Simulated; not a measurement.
Total energies of Cu(C2H4)Me (C3H7Cu) from the program at PBE0-D4/def2-TZVP, gas phase (1 Eh = 27.2114 eV = 2625.5 kJ/mol). The reference geometry is relaxed at PBE-D4/def2-SVP.

```xyz
11

Cu    0.2050    0.0463    0.2091
C    -0.6944    0.0753   -1.6748
C    -1.5332   -0.5403   -0.7692
H    -0.8003    1.1455   -1.9215
H    -0.0167   -0.5089   -2.3205
H    -1.5562   -1.6383   -0.6613
H    -2.3399    0.0164   -0.2623
C     1.4758    0.3044    1.6292
H     1.8571   -0.6581    2.0338
H     1.0456    0.8817    2.4762
H     2.3573    0.8760    1.2613
```

| state | geometry | energy (Eh) |
| --- | --- | --- |
| charge 0 singlet | reference | -1758.68002 |
| charge 1 doublet | reference | -1758.38544 |
| free Cu atom (doublet) | – | -1640.24417 |
| free C atom (triplet) | – | -37.80537 |
| free H atom (doublet) | – | -0.50104 |

(1) Work out the vertical ionisation energy to the doublet.

(2) What is the binding energy per atom against free atoms?

(1) E(charge 1 doublet) − E(charge 0 singlet) = -1758.38544 − (-1758.68002) = 0.29458 Eh = 8.02 eV. For comparison, −ε of the highest occupied level is 6.01 eV at this level, 2.01 eV less.

(2) Atoms: 1 × (-1640.24417) + 3 × (-37.80537) + 7 × (-0.50104) = -1757.16756 Eh. Binding: -1757.16756 − (-1758.68002) = 1.51246 Eh = 41.16 eV, or 3.74 eV for each of 11 atoms (no zero-point energy, no counterpoise term).

Of two timed runs behind this (PBE0-D4/def2-TZVP single point; inputs of 11 atoms), the shorter took 5.5 s of wall time and the longer 6.5 s, on 4 threads of Arm Neoverse V1. Launch command: `dft run in.yaml --threads 4 --pin off --events-out ev --progress --plain --max-ram 3916MiB`. The hosts were shared, and the program was a development build.
